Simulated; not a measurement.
`C[N](C)[Ti]1234([CH3])([NH2])[C@@H]5[C@H]1[C@H]2[C@@]3(C)[C@@H]54` + CH₄ → `C[N](C)[Ti]1234([CH3])([CH3])[C@@H]5[C@H]1[C@H]2[C@@]3(C)[C@@H]54` + NH₃  (formal exchange of groups at a Ti–N bond)

Calculated with an electronic-structure code (gas phase, PBE0-D4/def2-TZVP geometries, no zero-point term in ΔE). CCSD(T)/CBS is the MP2 limit (def2-TZVPP, def2-QZVPP) plus CCSD(T) − MP2 in def2-TZVPP, frozen cores. This one scheme is used for every species. DFT in def2-TZVPP. B3LYP here is the variant with VWN-RPA as its local correlation; programs differ in this. HSE06 is defined as in plane-wave codes. For Ti outer-core shells are correlated without core-valence functions, which leaves a few kJ/mol of doubt a bond. Scalar relativity is left out up to krypton. Each species was taken in one conformer, which may not be the lowest.

```json
{"level": "LDA (SPW92)", "ΔE (kJ/mol)": "119.3", "difference from CCSD(T)/CBS": "7.0"}
{"level": "PBE-D4", "ΔE (kJ/mol)": "113.9", "difference from CCSD(T)/CBS": "1.6"}
{"level": "revPBE-D4", "ΔE (kJ/mol)": "114.0", "difference from CCSD(T)/CBS": "1.7"}
{"level": "BLYP-D4", "ΔE (kJ/mol)": "119.3", "difference from CCSD(T)/CBS": "7.0"}
{"level": "r2SCAN-D4", "ΔE (kJ/mol)": "114.5", "difference from CCSD(T)/CBS": "2.2"}
{"level": "B97M-V", "ΔE (kJ/mol)": "113.6", "difference from CCSD(T)/CBS": "1.3"}
{"level": "PBE0-D4", "ΔE (kJ/mol)": "110.2", "difference from CCSD(T)/CBS": "-2.1"}
{"level": "B3LYP-D4", "ΔE (kJ/mol)": "115.9", "difference from CCSD(T)/CBS": "3.6"}
{"level": "r2SCANh-D4", "ΔE (kJ/mol)": "113.1", "difference from CCSD(T)/CBS": "0.8"}
{"level": "r2SCAN0-D4", "ΔE (kJ/mol)": "111.1", "difference from CCSD(T)/CBS": "-1.2"}
{"level": "HSE06-D4", "ΔE (kJ/mol)": "109.9", "difference from CCSD(T)/CBS": "-2.4"}
{"level": "BHLYP-D4", "ΔE (kJ/mol)": "112.8", "difference from CCSD(T)/CBS": "0.5"}
{"level": "CAM-B3LYP-D4", "ΔE (kJ/mol)": "116.7", "difference from CCSD(T)/CBS": "4.4"}
{"level": "ωB97X-V", "ΔE (kJ/mol)": "111.6", "difference from CCSD(T)/CBS": "-0.7"}
{"level": "ωB97M-V", "ΔE (kJ/mol)": "109.5", "difference from CCSD(T)/CBS": "-2.8"}
{"level": "B2PLYP", "ΔE (kJ/mol)": "118.4", "difference from CCSD(T)/CBS": "6.1"}
{"level": "revPBE", "ΔE (kJ/mol)": "112.1", "difference from CCSD(T)/CBS": "-0.2"}
{"level": "BLYP", "ΔE (kJ/mol)": "119.2", "difference from CCSD(T)/CBS": "6.9"}
{"level": "r2SCAN", "ΔE (kJ/mol)": "114.9", "difference from CCSD(T)/CBS": "2.6"}
{"level": "PBE0", "ΔE (kJ/mol)": "110.7", "difference from CCSD(T)/CBS": "-1.6"}
{"level": "B3LYP", "ΔE (kJ/mol)": "116.3", "difference from CCSD(T)/CBS": "4.0"}
{"level": "r2SCANh", "ΔE (kJ/mol)": "113.5", "difference from CCSD(T)/CBS": "1.2"}
{"level": "HSE06", "ΔE (kJ/mol)": "110.5", "difference from CCSD(T)/CBS": "-1.8"}
{"level": "BHLYP", "ΔE (kJ/mol)": "113.6", "difference from CCSD(T)/CBS": "1.3"}
{"level": "CAM-B3LYP", "ΔE (kJ/mol)": "117.3", "difference from CCSD(T)/CBS": "5.0"}
{"level": "LC-ωPBE", "ΔE (kJ/mol)": "111.3", "difference from CCSD(T)/CBS": "-1.0"}
{"level": "RPA@PBE/def2-TZVPP", "ΔE (kJ/mol)": "113.3", "difference from CCSD(T)/CBS": "1.0"}
{"level": "HF/def2-SVP", "ΔE (kJ/mol)": "113.7", "difference from CCSD(T)/CBS": "1.4"}
{"level": "MP2/def2-SVP", "ΔE (kJ/mol)": "120.6", "difference from CCSD(T)/CBS": "8.3"}
{"level": "CCSD/def2-SVP", "ΔE (kJ/mol)": "114.4", "difference from CCSD(T)/CBS": "2.1"}
{"level": "CCSD(T)/def2-SVP", "ΔE (kJ/mol)": "119.9", "difference from CCSD(T)/CBS": "7.6"}
{"level": "HF/def2-TZVPP", "ΔE (kJ/mol)": "110.1", "difference from CCSD(T)/CBS": "-2.2"}
{"level": "MP2/def2-TZVPP", "ΔE (kJ/mol)": "114.2", "difference from CCSD(T)/CBS": "1.9"}
{"level": "SCS-MP2/def2-TZVPP", "ΔE (kJ/mol)": "112.3", "difference from CCSD(T)/CBS": "0.0"}
{"level": "CCSD(T)/def2-TZVPP", "ΔE (kJ/mol)": "114.7", "difference from CCSD(T)/CBS": "2.4"}
{"level": "HF/def2-QZVPP", "ΔE (kJ/mol)": "109.1", "difference from CCSD(T)/CBS": "-3.2"}
{"level": "MP2/def2-QZVPP", "ΔE (kJ/mol)": "112.5", "difference from CCSD(T)/CBS": "0.2"}
{"level": "SCS-MP2/def2-QZVPP", "ΔE (kJ/mol)": "110.8", "difference from CCSD(T)/CBS": "-1.5"}
{"level": "HF/CBS(def2)", "ΔE (kJ/mol)": "109.0", "difference from CCSD(T)/CBS": "-3.3"}
{"level": "MP2/CBS(def2)", "ΔE (kJ/mol)": "111.8", "difference from CCSD(T)/CBS": "-0.5"}
{"level": "CCSD(T)/CBS", "ΔE (kJ/mol)": "112.3", "difference from CCSD(T)/CBS": "0"}
```

Largest T1 diagnostic among the species: 0.020.

From BLYP to BHLYP (50 % exact exchange), in def2-TZVPP and without D4, ΔE moves by −5.6 kJ/mol. Leaving LDA and LC-ωPBE aside and taking each functional with its dispersion term where it has one, the values spread over 9.9 kJ/mol, from ωB97M-V to BLYP-D4. LDA lies +5.0 kJ/mol from PBE without D4. In def2-TZVPP, CCSD(T) changes the Hartree–Fock value by +4.5 kJ/mol (the triples alone add +4.6 kJ/mol) and MP2 changes it by +4.0 kJ/mol.

CCSD(T)/CBS has its own doubt, a few kJ/mol and more with outer-core shells, so smaller differences from it don't rank the levels.

Wall times of runs on species here (4 to 31 atoms): BLYP-D4/def2-TZVPP single point (4 runs), 0.25 to 2.9 s each on 2 to 11 threads, plus one NVIDIA H100 GPU for 2 of the runs; r2SCAN0-D4/def2-TZVPP single point (4 runs), 0.5 to 3.2 s each on 2 to 11 threads, plus one NVIDIA H100 GPU for 2 of the runs; r2SCAN-D4/def2-TZVPP single point (4 runs), 0.6 to 3.7 s each on 2 to 11 threads, plus one NVIDIA H100 GPU for 2 of the runs; wB97X-V/def2-TZVPP single point (4 runs), 0.75 to 4.3 s each on 2 to 11 threads, plus one NVIDIA H100 GPU for 2 of the runs; PBE0-D4/def2-TZVP vibrational analysis (2 runs), 1.7 to 7.5 s each on 2 threads; CCSD(T)/def2-TZVPP single point (4 runs), 0.55 s to 3.4 min each on 2 to 11 threads, plus one NVIDIA H100 GPU for 2 of the runs. The processor was AMD EPYC 7R13 (where recorded). Some hosts were shared with other jobs. The program was a development build.
